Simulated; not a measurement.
Consider the ligand exchange at the Si–O bond: `C[Si](O)(Br)O[SiH3]` + `CS[Si]O` → `CS[Si]O[SiH3]` + `C[Si](O)(O)Br`.

Calculated with an electronic-structure code (gas phase, PBE0-D4/def2-TZVP geometries, no zero-point term in ΔE). CCSD(T)/CBS is the MP2 limit (def2-TZVPP, def2-QZVPP) plus CCSD(T) − MP2 in def2-TZVPP, frozen cores. This one scheme is used for every species. DFT in def2-TZVPP. For Br outer-core shells are correlated without core-valence functions, which leaves a few kJ/mol of doubt a bond. Scalar relativity is left out up to krypton. One conformer a species, not always the lowest.

```
        level  ΔE (kJ/mol)
    r2SCAN-D4         11.9
      PBE0-D4         12.4
      ωB97X-V         13.8
HF/def2-TZVPP         13.8
```

Question: What does CCSD(T)/CBS give? (Estimate.)

Answer: the program gave: +14.1 kJ/mol. The listed levels differ from it by -2.2, -1.7, -0.3, -0.3 kJ/mol.

Largest T1 diagnostic among the species: 0.014.

CCSD(T)/CBS has its own doubt, a few kJ/mol and more with outer-core shells, so smaller differences from it don't rank the levels.

Wall-clock times of runs on species here: PBE0-D4/def2-TZVP vibrational analysis (2 runs), 87 s to 2.1 min each. They ran on 2 to 4 threads of AMD EPYC 7R13 or Intel Xeon Platinum 8488C, plus one NVIDIA H100 GPU for one of the runs. Shared hosts and GPUs; development build.
